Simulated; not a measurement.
1-butyl-3-methylimidazolium nonaflate, `CCCCn1cc[n+](C)c1.O=S(=O)([O-])C(F)(F)C(F)(F)C(F)(F)C(F)(F)F`. Charge 0, multiplicity 3. Geometry PBE-D4/def2-SVP, that of the neutral singlet; atoms count from 1.

Cartesian coordinates in Å:
```
C 4.983 0.392 2.738
C 4.054 1.025 1.701
C 2.579 0.677 1.920
C 1.613 1.319 0.926
N 1.840 0.882 -0.461
C 2.392 1.625 -1.484
C 2.242 0.896 -2.641
N 1.605 -0.281 -2.298
C 1.066 -1.283 -3.216
C 1.356 -0.263 -0.975
H 4.725 0.723 3.766
H 6.043 0.660 2.557
H 4.910 -0.716 2.722
H 4.172 2.132 1.718
H 4.364 0.704 0.681
H 2.439 -0.427 1.904
H 2.260 0.999 2.934
H 0.554 1.063 1.146
H 1.712 2.422 0.923
H 2.827 2.613 -1.312
H 2.525 1.122 -3.672
H 1.466 -2.284 -2.965
H 1.363 -1.016 -4.246
H -0.041 -1.272 -3.099
H 0.756 -0.992 -0.420
O -1.601 -0.821 -1.793
S -1.572 0.306 -0.803
O -1.138 -0.110 0.581
O -0.938 1.567 -1.293
C -3.388 0.777 -0.578
F -3.486 1.621 0.475
F -3.787 1.433 -1.696
C -4.397 -0.396 -0.375
F -4.489 -1.105 -1.521
F -5.614 0.180 -0.129
C -4.106 -1.385 0.797
F -3.117 -2.232 0.433
F -3.738 -0.698 1.904
C -5.341 -2.261 1.193
F -4.926 -3.251 2.006
F -6.260 -1.536 1.846
F -5.909 -2.812 0.106
```

Single mean-field runs in def2-TZVP are fitted with def2-universal-jkfit. At PBE0-D4/def2-TZVP a singlet of charge 0 lies 4.45 eV below the triplet at the same geometry.

(1) Estimate the Mulliken populations of the heavy atoms from the PBE0/def2-TZVP orbitals of the program.

(2) Where does the spin sit?

(3) And the Mayer bond orders between bonded heavy atoms (over 0.3)?

Answers

(1) 
```
atom  charge (e)  spin (α − β)
  C1       -0.37          0.00
  C2       -0.21          0.00
  C3       -0.22          0.02
  C4       -0.19         -0.02
  N5        0.07          0.23
  C6       -0.03          0.27
  C7       -0.03          0.32
  N8        0.04          0.20
  C9       -0.32         -0.02
 C10       -0.22          0.97
 O26       -0.52          0.01
 S27        0.83         -0.01
 O28       -0.53          0.02
 O29       -0.51          0.03
 C30        0.29          0.00
 F31       -0.15          0.00
 F32       -0.15          0.00
 C33        0.25          0.00
 F34       -0.14          0.00
 F35       -0.16          0.00
 C36        0.27          0.00
 F37       -0.14          0.00
 F38       -0.15          0.00
 C39        0.41          0.00
 F40       -0.14          0.00
 F41       -0.14          0.00
 F42       -0.14          0.00
```
Mulliken values and Mayer orders depend strongly on the basis.

(2) Summed by element: C 1.53, N 0.43, H -0.01, O 0.06, S -0.01, F 0.00, of 2 unpaired in all. Largest on single atoms: C10 0.97, C7 0.32, C6 0.27.

(3) C1–C2 1.02 (1.53 Å); C2–C3 1.01 (1.53 Å); C3–C4 0.99 (1.53 Å); C4–N5 0.89 (1.47 Å); N5–C6 1.34 (1.38 Å); N5–C10 0.96 (1.34 Å); C6–C7 1.40 (1.38 Å); C7–N8 1.32 (1.38 Å); N8–C9 0.92 (1.46 Å); N8–C10 0.97 (1.35 Å); O26–S27 1.65 (1.50 Å); S27–O28 1.59 (1.51 Å); S27–O29 1.67 (1.49 Å); S27–C30 0.79 (1.89 Å); C30–F31 1.12 (1.35 Å); C30–F32 1.11 (1.36 Å); C30–C33 0.95 (1.56 Å); C33–F34 1.13 (1.35 Å); C33–F35 1.08 (1.37 Å); C33–C36 0.95 (1.56 Å); C36–F37 1.12 (1.35 Å); C36–F38 1.10 (1.35 Å); C36–C39 0.96 (1.57 Å); C39–F40 1.16 (1.35 Å); C39–F41 1.17 (1.34 Å); C39–F42 1.16 (1.34 Å).
